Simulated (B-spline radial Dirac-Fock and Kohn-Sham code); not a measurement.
# How the binding energies of Bi²²⁺ add up

System: the Bi²²⁺ ion in the configuration 1s2 2s2 2p6 3s2 3p6 3d10 4s2 4p6 4d10 4f13 5s2 (tabulated as the ground configuration, which this calculation does not bear out); nuclear rms radius 5.5211 fm (A = 209).

The computed values come from a B-spline atomic structure program: Dirac-Fock energy differences between relaxed states, corrected for Breit and QED terms. Electron correlation is not included. Energies are counted from the vacuum level.

All terms are in eV, carry their sign (relaxation lowers the binding energy) and add up to the binding energy; ⟨r⟩ is the mean radius of the orbital in the initial state.

```
  subshell  −ε (Koopmans)  relaxation    Breit      QED  binding energy  ⟨r⟩ (bohr)
    K (1s)        91716.1      -83.00  -336.55  -178.25         91118.3       0.016
   L1 (2s)        17094.5      -45.23   -39.77   -27.69         16981.8       0.066
L2 (2p1/2)        16417.8      -50.22   -65.71    -0.97         16300.9       0.054
L3 (2p3/2)        14093.5      -45.96   -37.74    -3.19         14006.7       0.063
   M1 (3s)         4617.4      -21.13    -7.72    -6.50          4582.0       0.171
M2 (3p1/2)         4313.1      -22.38   -13.02    -0.40          4277.3       0.161
M3 (3p3/2)         3785.2      -20.15    -7.01    -0.83          3757.2       0.178
M4 (3d3/2)         3294.3      -23.19    -5.86     0.48          3265.8       0.154
M5 (3d5/2)         3183.3      -22.41    -3.88     0.19          3157.2       0.159
   N1 (4s)         1508.4       -5.16    -1.88    -1.68          1499.7       0.374
N2 (4p1/2)         1373.9       -5.25    -3.10    -0.07          1365.5       0.375
N3 (4p3/2)         1239.5       -4.28    -1.55    -0.19          1233.5       0.406
N4 (4d3/2)         1022.1       -4.42    -1.10     0.13          1016.7       0.407
N5 (4d5/2)          996.4       -4.11    -0.64     0.06           991.7       0.417
 N6,7 (4f)          711.6       -4.41    -0.04     0.09           707.2       0.417
   O1 (5s)          643.5       -0.46    -0.55    -0.47           642.0       0.752
```

For the deepest level, K (1s), the Breit terms make up -0.369 % of the binding energy, QED -0.196 % and orbital relaxation -0.091 %.

Spin-orbit splittings: 2p 2294.3 eV, 3p 520.1 eV, 3d 108.6 eV, 4p 132.0 eV, 4d 24.98 eV.

Going to the tabulated ground configuration of the next ion removes an electron from O1 (5s), computed at 642.0 eV. NIST lists 660 ± 30 eV as the ionisation energy of this species (theoretical), +18.01 eV from the computed value, within the stated uncertainty.
